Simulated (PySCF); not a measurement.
A series of related molecules.

All values: PBE0/pcSseg-1 (PySCF) at GFN2-xTB geometries, gas phase, one conformer each.

Question: Rank by dipole moment, lowest first.
A. `[CH2:1]=[C:2]1[C:3](=[CH2:4])[CH:5]([CH2:6][F:7])[C:8]1=[CH2:9]` with C3–C5–C6–F7 -79°
B. `[CH2:1]=[CH:2][C:3](=[CH2:4])[C:5](=[CH2:6])[SiH2:7][CH2:8][F:9]` with C1–C2–C3–C4 -178°, C2–C3–C5–C6 -88°, C3–C5–Si7–C8 -43°, C5–Si7–C8–F9 178°
C. `[CH2:1]=[CH:2][C:3](=[CH2:4])[C:5]1=[CH:6][C@H:7]([F:8])[CH2:9]1` with C1–C2–C3–C4 156°, C2–C3–C5–C6 -19°
D. `[CH2:1]=[C:2](/[CH:3]=[CH:4]\[F:5])[C:6](=[CH2:7])[CH2:8][CH2:9][F:10]` with C1–C2–C3–C4 165°, C1–C2–C6–C7 117°, C2–C6–C8–C9 -73°, C6–C8–C9–F10 178°
E. `[CH2:1]=[C:2]1[CH2:3][C@H:4]([F:5])[C:6](=[CH2:7])[C:8]1=[CH2:9]` with C1–C2–C3–C4 159°, C2–C3–C4–F5 146°, C3–C4–C6–C7 157°, C4–C6–C8–C9 -171°

Answer: E (1.54 D), A (1.69 D), C (2.10 D), B (2.33 D), D (2.74 D).

Question: Rank by HOMO–LUMO gap, lowest first.
A. `C=CC1=C[C@@H](CF)C1=C`
B. `C=C(/C=C\F)C(=C)CCF`
C. `C=C1C(=C)C(CF)C1=C`
D. `C=C(CC)C(=C)CCF`
E. `C=C1C=C[C@@H](CF)C1=C`
F. `C=CC(=C)C(=C)[SiH2]CF`

Answer: C (4.88 eV), E (5.09 eV), A (5.38 eV), B (5.66 eV), F (5.90 eV), D (6.22 eV).

All values together:

```json
{"SMILES": "C=CC(=C)C(=C)CCF", "change": "parent", "formula": "C8H11F", "μ (D)": "1.75", "HOMO (eV)": "-6.82", "LUMO (eV)": "-1.04", "lowest IAO charge (e)": "-0.332 (F)", "highest IAO charge (e)": "+0.156 (H)", "lowest Hirshfeld charge (e)": "-0.128 (F)", "highest Hirshfeld charge (e)": "+0.049 (H)"}
{"SMILES": "C=CC(=C)C1=C[C@H](F)C1", "change": "ring closed by a new C-C bond", "formula": "C8H9F", "μ (D)": "2.10", "HOMO (eV)": "-6.79", "LUMO (eV)": "-1.41", "lowest IAO charge (e)": "-0.325 (F)", "highest IAO charge (e)": "+0.183 (C)", "lowest Hirshfeld charge (e)": "-0.131 (F)", "highest Hirshfeld charge (e)": "+0.059 (C)"}
{"SMILES": "C=CC(=C)[C@H](C)CCF", "change": "H2 added to a C-C multiple bond", "formula": "C8H13F", "μ (D)": "1.98", "HOMO (eV)": "-6.88", "LUMO (eV)": "-0.97", "lowest IAO charge (e)": "-0.408 (C)", "highest IAO charge (e)": "+0.157 (H)", "lowest Hirshfeld charge (e)": "-0.131 (F)", "highest Hirshfeld charge (e)": "+0.048 (H)"}
{"SMILES": "C=C(CC)C(=C)CCF", "change": "H2 added to a C-C multiple bond", "formula": "C8H13F", "μ (D)": "1.99", "HOMO (eV)": "-6.92", "LUMO (eV)": "-0.70", "lowest IAO charge (e)": "-0.415 (C)", "highest IAO charge (e)": "+0.148 (H)", "lowest Hirshfeld charge (e)": "-0.129 (F)", "highest Hirshfeld charge (e)": "+0.046 (H)"}
{"SMILES": "C=CC1=C[C@@H](CF)C1=C", "change": "ring closed by a new C-C bond", "formula": "C8H9F", "μ (D)": "1.65", "HOMO (eV)": "-6.70", "LUMO (eV)": "-1.32", "lowest IAO charge (e)": "-0.347 (C)", "highest IAO charge (e)": "+0.158 (H)", "lowest Hirshfeld charge (e)": "-0.129 (F)", "highest Hirshfeld charge (e)": "+0.058 (H)"}
{"SMILES": "C=CC(=C)C(=C)[SiH2]CF", "change": "C replaced by Si", "formula": "C7H11FSi", "μ (D)": "2.33", "HOMO (eV)": "-6.99", "LUMO (eV)": "-1.09", "lowest IAO charge (e)": "-0.328 (F)", "highest IAO charge (e)": "+0.752 (Si)", "lowest Hirshfeld charge (e)": "-0.134 (F)", "highest Hirshfeld charge (e)": "+0.333 (Si)"}
{"SMILES": "C=C(/C=C\\F)C(=C)CCF", "change": "H on C replaced by F", "formula": "C8H10F2", "μ (D)": "2.74", "HOMO (eV)": "-6.75", "LUMO (eV)": "-1.09", "lowest IAO charge (e)": "-0.333 (F)", "highest IAO charge (e)": "+0.167 (H)", "lowest Hirshfeld charge (e)": "-0.130 (F)", "highest Hirshfeld charge (e)": "+0.061 (H)"}
{"SMILES": "C=C1C(=C)C(CF)C1=C", "change": "ring closed by a new C-C bond", "formula": "C8H9F", "μ (D)": "1.69", "HOMO (eV)": "-6.66", "LUMO (eV)": "-1.78", "lowest IAO charge (e)": "-0.331 (F)", "highest IAO charge (e)": "+0.164 (H)", "lowest Hirshfeld charge (e)": "-0.123 (F)", "highest Hirshfeld charge (e)": "+0.052 (H)"}
{"SMILES": "C=C1C=C[C@@H](CF)C1=C", "change": "ring closed by a new C-C bond", "formula": "C8H9F", "μ (D)": "1.64", "HOMO (eV)": "-6.36", "LUMO (eV)": "-1.27", "lowest IAO charge (e)": "-0.329 (C/F)", "highest IAO charge (e)": "+0.163 (H)", "lowest Hirshfeld charge (e)": "-0.114 (F)", "highest Hirshfeld charge (e)": "+0.057 (H)"}
{"SMILES": "C=CC(=C)C(=C)CC(F)F", "change": "H on C replaced by F", "formula": "C8H10F2", "μ (D)": "2.08", "HOMO (eV)": "-6.88", "LUMO (eV)": "-1.10", "lowest IAO charge (e)": "-0.317 (C)", "highest IAO charge (e)": "+0.453 (C)", "lowest Hirshfeld charge (e)": "-0.113 (F)", "highest Hirshfeld charge (e)": "+0.148 (C)"}
{"SMILES": "C=CC1=C[C@@H](F)CC1=C", "change": "ring closed by a new C-C bond", "formula": "C8H9F", "μ (D)": "1.73", "HOMO (eV)": "-6.63", "LUMO (eV)": "-1.24", "lowest IAO charge (e)": "-0.341 (C)", "highest IAO charge (e)": "+0.175 (C)", "lowest Hirshfeld charge (e)": "-0.131 (F)", "highest Hirshfeld charge (e)": "+0.062 (C)"}
{"SMILES": "C=C1C[C@H](F)C(=C)C1=C", "change": "ring closed by a new C-C bond", "formula": "C8H9F", "μ (D)": "1.54", "HOMO (eV)": "-6.57", "LUMO (eV)": "-1.78", "lowest IAO charge (e)": "-0.327 (F)", "highest IAO charge (e)": "+0.176 (C)", "lowest Hirshfeld charge (e)": "-0.115 (F)", "highest Hirshfeld charge (e)": "+0.065 (C)"}
```

Conformers: `[CH2:1]=[CH:2][C:3](=[CH2:4])[C:5](=[CH2:6])[CH2:7][CH2:8][F:9]` with C1–C2–C3–C4 175°, C2–C3–C5–C6 -65°, C3–C5–C7–C8 -69°, C5–C7–C8–F9 177°; `[CH2:1]=[CH:2][C:3](=[CH2:4])[C:5]1=[CH:6][C@H:7]([F:8])[CH2:9]1` with C1–C2–C3–C4 156°, C2–C3–C5–C6 -19°; `[CH2:1]=[CH:2][C:3](=[CH2:4])[C@H:5]([CH3:6])[CH2:7][CH2:8][F:9]` with C1–C2–C3–C4 -170°, C2–C3–C5–C6 -93°, C3–C5–C7–C8 -61°, C5–C7–C8–F9 -177°; `[CH2:1]=[C:2]([CH2:3][CH3:4])[C:5](=[CH2:6])[CH2:7][CH2:8][F:9]` with C1–C2–C3–C4 -114°, C1–C2–C5–C6 -139°, C2–C5–C7–C8 63°, C5–C7–C8–F9 -178°; `[CH2:1]=[CH:2][C:3]1=[CH:4][C@@H:5]([CH2:6][F:7])[C:8]1=[CH2:9]` with C1–C2–C3–C4 180°, C4–C5–C6–F7 -77°; `[CH2:1]=[CH:2][C:3](=[CH2:4])[C:5](=[CH2:6])[SiH2:7][CH2:8][F:9]` with C1–C2–C3–C4 -178°, C2–C3–C5–C6 -88°, C3–C5–Si7–C8 -43°, C5–Si7–C8–F9 178°; `[CH2:1]=[C:2](/[CH:3]=[CH:4]\[F:5])[C:6](=[CH2:7])[CH2:8][CH2:9][F:10]` with C1–C2–C3–C4 165°, C1–C2–C6–C7 117°, C2–C6–C8–C9 -73°, C6–C8–C9–F10 178°; `[CH2:1]=[C:2]1[C:3](=[CH2:4])[CH:5]([CH2:6][F:7])[C:8]1=[CH2:9]` with C3–C5–C6–F7 -79°; `[CH2:1]=[C:2]1[CH:3]=[CH:4][C@@H:5]([CH2:6][F:7])[C:8]1=[CH2:9]` with C4–C5–C6–F7 -171°; `[CH2:1]=[CH:2][C:3](=[CH2:4])[C:5](=[CH2:6])[CH2:7][CH:8]([F:9])[F:10]` with C1–C2–C3–C4 -173°, C2–C3–C5–C6 66°, C3–C5–C7–C8 69°, C5–C7–C8–F9 69°; `[CH2:1]=[CH:2][C:3]1=[CH:4][C@@H:5]([F:6])[CH2:7][C:8]1=[CH2:9]` with C1–C2–C3–C4 -148°, C3–C4–C5–F6 -128°, C4–C5–C7–C8 13°, C5–C7–C8–C9 161°, C2–C3–C8–C7 -170°; `[CH2:1]=[C:2]1[CH2:3][C@H:4]([F:5])[C:6](=[CH2:7])[C:8]1=[CH2:9]` with C1–C2–C3–C4 159°, C2–C3–C4–F5 146°, C3–C4–C6–C7 157°, C4–C6–C8–C9 -171°.

Question: Give the shifts from the parent, `C=CC(=C)C(=C)CCF`.

Answer: 
```json
{"SMILES": "C=CC(=C)C1=C[C@H](F)C1", "change in μ (D)": "+0.35", "change in HOMO (eV)": "+0.03", "change in LUMO (eV)": "-0.37"}
{"SMILES": "C=CC(=C)[C@H](C)CCF", "change in μ (D)": "+0.23", "change in HOMO (eV)": "-0.06", "change in LUMO (eV)": "+0.07"}
{"SMILES": "C=C(CC)C(=C)CCF", "change in μ (D)": "+0.24", "change in HOMO (eV)": "-0.10", "change in LUMO (eV)": "+0.34"}
{"SMILES": "C=CC1=C[C@@H](CF)C1=C", "change in μ (D)": "-0.10", "change in HOMO (eV)": "+0.12", "change in LUMO (eV)": "-0.28"}
{"SMILES": "C=CC(=C)C(=C)[SiH2]CF", "change in μ (D)": "+0.58", "change in HOMO (eV)": "-0.17", "change in LUMO (eV)": "-0.05"}
{"SMILES": "C=C(/C=C\\F)C(=C)CCF", "change in μ (D)": "+0.99", "change in HOMO (eV)": "+0.07", "change in LUMO (eV)": "-0.05"}
{"SMILES": "C=C1C(=C)C(CF)C1=C", "change in μ (D)": "-0.06", "change in HOMO (eV)": "+0.16", "change in LUMO (eV)": "-0.74"}
{"SMILES": "C=C1C=C[C@@H](CF)C1=C", "change in μ (D)": "-0.11", "change in HOMO (eV)": "+0.46", "change in LUMO (eV)": "-0.23"}
{"SMILES": "C=CC(=C)C(=C)CC(F)F", "change in μ (D)": "+0.33", "change in HOMO (eV)": "-0.06", "change in LUMO (eV)": "-0.06"}
{"SMILES": "C=CC1=C[C@@H](F)CC1=C", "change in μ (D)": "-0.02", "change in HOMO (eV)": "+0.19", "change in LUMO (eV)": "-0.20"}
{"SMILES": "C=C1C[C@H](F)C(=C)C1=C", "change in μ (D)": "-0.21", "change in HOMO (eV)": "+0.25", "change in LUMO (eV)": "-0.74"}
```

Run times: 12 timed runs behind this (PBE0/pcSseg-1 NMR shielding; inputs of 18 to 22 atoms) took 83 s to 3.6 min of wall time each (median 2 min), on one thread of Intel Xeon at 2.5 GHz. The hosts were shared with other jobs.
